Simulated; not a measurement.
Consider the cleavage of the Si–Si bond: `O[Si]([SiH3])([SiH3])S` + `[SiH3]C[SeH]` → `[SiH3]C[Se][SiH3]` + `O[SiH]([SiH3])S`.

Gas-phase electronic energies from the program, PBE0-D4/def2-TZVP geometries. CBS: MP2 limit from def2 TZ/QZ plus the TZ coupled-cluster correction, frozen cores. DFT in def2-TZVPP. For Se outer-core shells are correlated without core-valence functions, which leaves a few kJ/mol of doubt a bond. Scalar relativity is left out up to krypton. Each species was taken in one conformer, which may not be the lowest.

`O[Si]([SiH3])([SiH3])S`:

Cartesian coordinates in Å:
```
O -1.510 1.202 0.696
Si -0.167 0.283 0.400
Si -0.629 -2.019 0.396
Si 0.706 1.061 -1.624
S 1.325 0.481 1.931
H -1.913 1.118 1.563
H 0.590 -2.786 0.029
H -1.701 -2.314 -0.592
H -1.092 -2.460 1.742
H 1.235 2.440 -1.436
H -0.324 1.076 -2.697
H 1.822 0.168 -2.035
H 1.658 1.749 1.627
```

`[SiH3]C[SeH]`:

Cartesian coordinates in Å:
```
Si 0.277 1.052 -0.030
C -0.730 -0.514 -0.241
Se -0.041 -1.958 0.885
H 0.193 1.519 1.376
H -0.227 2.122 -0.936
H 1.696 0.770 -0.372
H -1.752 -0.352 0.108
H -0.779 -0.850 -1.277
H 1.363 -1.790 0.486
```

`[SiH3]C[Se][SiH3]`:

Cartesian coordinates in Å:
```
Si 0.141 -0.553 1.807
C -0.388 0.918 0.770
Se -1.534 0.340 -0.728
Si 0.114 -0.164 -2.205
H 1.005 -0.106 2.936
H -1.064 -1.224 2.355
H 0.906 -1.511 0.969
H 0.454 1.488 0.374
H -1.004 1.607 1.351
H -0.578 -0.494 -3.474
H 1.005 1.013 -2.389
H 0.944 -1.315 -1.766
```

`O[SiH]([SiH3])S`:

Cartesian coordinates in Å:
```
O -1.380 0.491 1.254
Si -0.278 0.571 0.031
Si 1.203 -1.203 0.366
S -1.171 0.340 -1.909
H -2.181 1.011 1.165
H 0.394 1.899 0.000
H 2.362 -1.043 -0.551
H 0.517 -2.487 0.062
H 1.693 -1.231 1.770
H -1.159 1.653 -2.188
```

Task: Is it downhill or uphill in electronic energy at CCSD(T)/CBS, and by how much? (Best estimate.)

Result: Computed: Downhill: ΔE = -0.57 eV.

Task: What do these levels give: r2SCAN-D4, PBE0-D4, MP2/def2-TZVPP, HF/def2-QZVPP, MP2/def2-QZVPP, HF/CBS(def2)? (Estimate.)

Result: Computed: r2SCAN-D4 -0.50, PBE0-D4 -0.47, MP2/def2-TZVPP -0.61, HF/def2-QZVPP -0.67, MP2/def2-QZVPP -0.64, HF/CBS(def2) -0.67 eV.

Largest T1 diagnostic among the species: 0.013.

From PBE to PBE0 (25 % exact exchange), in def2-TZVPP and without D4, ΔE moves by −0.05 eV. In def2-TZVPP, CCSD(T) changes the Hartree–Fock value by +0.13 eV (the triples alone add +0.02 eV) and MP2 changes it by +0.05 eV.

Wall-clock times of runs on species here (9 to 13 atoms): PBE0-D4/def2-TZVPP single point (4 runs), 3.7 to 4.4 s each on 2 to 4 threads; r2SCAN-D4/def2-TZVPP single point (4 runs), 4.3 to 7 s each on 2 to 4 threads; MP2/def2-QZVPP single point (4 runs), 21 to 32 s each on 2 to 4 threads; PBE0-D4/def2-TZVP relaxation (4 runs), 26 to 39 s each on 2 to 4 threads; PBE0-D4/def2-TZVP vibrational analysis (2 runs), 2.3 to 2.4 min each on 2 threads; CCSD(T)/def2-TZVPP single point (4 runs), 1.7 to 4.3 min each on 2 to 4 threads. They ran on various AMD EPYC, Arm Neoverse and Intel Xeon processors. The hosts were shared, and the program was a development build.
